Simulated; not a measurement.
Reactions of `[CH3][In]([F])[Cl]`.

Calculated with an electronic-structure code (gas phase, PBE0-D4/def2-TZVP geometries, no zero-point term in ΔE). CCSD(T)/CBS adds triple-zeta CCSD(T) − MP2 to the extrapolated MP2 energy (def2 sets, frozen cores). This one scheme is used for every species. Functionals use def2-TZVPP. B3LYP here is the variant with VWN-RPA as its local correlation; programs differ in this. Elements past krypton have def2 core potentials. For Ge, In outer-core shells are correlated without core-valence functions, which leaves a few kJ/mol of doubt a bond. Scalar relativity is left out up to krypton. Each species was taken in one conformer, which may not be the lowest.

```
                                                                        reaction  CCSD(T)/CBS(def2) (eV)
                      `[CH3][In]([F])[Cl]` + `N=CCO` → `COCC=N` + `[F][InH][Cl]`                    1.03
      `[CH3][In]([F])[Cl]` + `C[CH](C)[GeH3]` → `[F][In]([Cl])[GeH3]` + `CC(C)C`                   -0.56
   `[CH3][In]([F])[Cl]` + `C[O][Ge][O]C` → `C[O][In]([CH3])[Cl]` + `C[O][Ge][F]`                       ?
   `[CH3][In]([F])[Cl]` + `C#C[SiH](F)CF` → `C#[C][In]([F])[Cl]` + `C[SiH](F)CF`                       ?
                    `[CH3][In]([F])[Cl]` + CH₃NH₂ → `C[NH][In]([CH3])[Cl]` + H–F                    0.48
 `[CH3][In]([F])[Cl]` + `[SiH3]BO[SiH3]` → `[F][In]([Cl])[O][SiH3]` + `CB[SiH3]`                    1.02
       `[CH3][In]([F])[Cl]` + `O=C/C=C\O` → `[F][In-]1([Cl])[O]C=CC=[O+]1` + CH₄                   -1.47
         `[CH3][In]([F])[Cl]` + `CSC(C)(C)C` → `C[C](C)(C)[In]([F])[Cl]` + `CSC`                       ?
`[CH3][In]([F])[Cl]` + `[F][Zn][CH2]S` → `[CH3][In]([SH])[Cl]` + `F[CH2][Zn][F]`                    0.29
        `[CH3][In]([F])[Cl]` + `C[Si](N)(O)F` → `CO[Si](C)(N)F` + `[F][InH][Cl]`                    1.00
```

**Question.** Fill in the missing values. (Best estimate.)

**Answer.** The program gave: `[CH3][In]([F])[Cl]` + `C[O][Ge][O]C` → `C[O][In]([CH3])[Cl]` + `C[O][Ge][F]`: -0.03 eV; `[CH3][In]([F])[Cl]` + `C#C[SiH](F)CF` → `C#[C][In]([F])[Cl]` + `C[SiH](F)CF`: +0.10 eV; `[CH3][In]([F])[Cl]` + `CSC(C)(C)C` → `C[C](C)(C)[In]([F])[Cl]` + `CSC`: +0.25 eV.

Largest T1 diagnostic: 0.018, for `O=C/C=C\O`.

Wall times of runs on species here (2 to 18 atoms): PBE0-D4/def2-TZVPP single point (30 runs), 0.15 to 10 s each on 2 to 4 threads, plus one NVIDIA H100 GPU for 5 of the runs; PBE0-D4/def2-TZVP vibrational analysis (24 runs), 1.2 s to 12 min each on 2 to 4 threads, plus one NVIDIA H100 GPU for 2 of the runs. They ran on various AMD EPYC, Arm Neoverse and Intel Xeon processors (where recorded). Some hosts and some GPUs were shared, so the times are rough. The program was a development build.
